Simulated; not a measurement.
Reactions of `C[Se][SiH](F)Cl`.

Gas-phase electronic energies from the program, PBE0-D4/def2-TZVP geometries. CBS: MP2 limit from def2 TZ/QZ plus the TZ coupled-cluster correction, frozen cores. This one scheme is used for every species, atoms too. DFT in def2-TZVPP. Open shells (•) are unrestricted, without spin–orbit coupling. Spin–orbit coupling would lower the free atoms: a little for Cl. For Ga, Ge, Se outer-core shells are correlated without core-valence functions, so the limit isn't a true one: a few kJ/mol of doubt a bond, and 10 to 20 or more in all where bonds break to atoms. Scalar relativity is left out up to krypton. Each species was taken in one conformer, which may not be the lowest.

```json
{"reaction": "`C[Se][SiH](F)Cl` → Cl• + `C[Se][SiH]F`•", "B2PLYP (kJ/mol)": "456", "CCSD(T)/CBS(def2) (kJ/mol)": "480"}
{"reaction": "`C[Se][SiH](F)Cl` + `CBCl` → `C[Se]BCl` + `C[SiH](F)Cl`", "B2PLYP (kJ/mol)": "-23", "CCSD(T)/CBS(def2) (kJ/mol)": "-21"}
{"reaction": "`C[Se][SiH](F)Cl` + H₂ → `C[Se][SiH2]Cl` + H–F", "B2PLYP (kJ/mol)": "119", "CCSD(T)/CBS(def2) (kJ/mol)": "116"}
{"reaction": "`C[Se][SiH](F)Cl` + H₂O → `C[Se][SiH](O)F` + HCl", "B2PLYP (kJ/mol)": "-15", "CCSD(T)/CBS(def2) (kJ/mol)": "-9"}
{"reaction": "`C[Se][SiH](F)Cl` + `C#[C][AlH][F]` → `C[Se][AlH][F]` + `C#C[SiH](F)Cl`", "B2PLYP (kJ/mol)": "-31", "CCSD(T)/CBS(def2) (kJ/mol)": "-29"}
{"reaction": "`C[Se][SiH](F)Cl` + `N=C=O` → `O=C=N[SiH](F)Cl` + `C[SeH]`", "B2PLYP (kJ/mol)": "-45", "CCSD(T)/CBS(def2) (kJ/mol)": "-37"}
{"reaction": "`C[Se][SiH](F)Cl` + `CO[SiH2]F` → `CO[SiH](F)[Se]C` + `F[SiH2]Cl`", "B2PLYP (kJ/mol)": "2", "CCSD(T)/CBS(def2) (kJ/mol)": "1"}
{"reaction": "`C[Se][SiH](F)Cl` + `[AlH2][BH][GeH3]` → `C[Se][BH][AlH2]` + `F[SiH](Cl)[GeH3]`", "B2PLYP (kJ/mol)": "-58", "CCSD(T)/CBS(def2) (kJ/mol)": "-55"}
{"reaction": "`C[Se][SiH](F)Cl` + `C#CC(C)F` → `C#C[Se]C` + `C[C@H](F)[Si@H](F)Cl`", "B2PLYP (kJ/mol)": "83", "CCSD(T)/CBS(def2) (kJ/mol)": "89"}
{"reaction": "`C[Se][SiH](F)Cl` + `[Cl][GaH][GeH3]` → `F[SiH](Cl)[GeH3]` + `C[Se][GaH][Cl]`", "B2PLYP (kJ/mol)": "-17", "CCSD(T)/CBS(def2) (kJ/mol)": "-16"}
```

Largest T1 diagnostic: 0.018, for `N=C=O`.

Wall-clock times of runs on species here (2 to 13 atoms): PBE0-D4/def2-TZVPP single point (28 runs), 0.05 to 8.5 s each on 2 to 4 threads, plus one NVIDIA H100 GPU for one of the runs; PBE0-D4/def2-TZVP vibrational analysis (24 runs), 0.15 s to 5.1 min each on 2 to 4 threads, plus one NVIDIA H100 GPU for one of the runs. They ran on various AMD EPYC, Arm Neoverse and Intel Xeon processors (where recorded). Some hosts and some GPUs were shared, so the times are rough. The program was a development build.
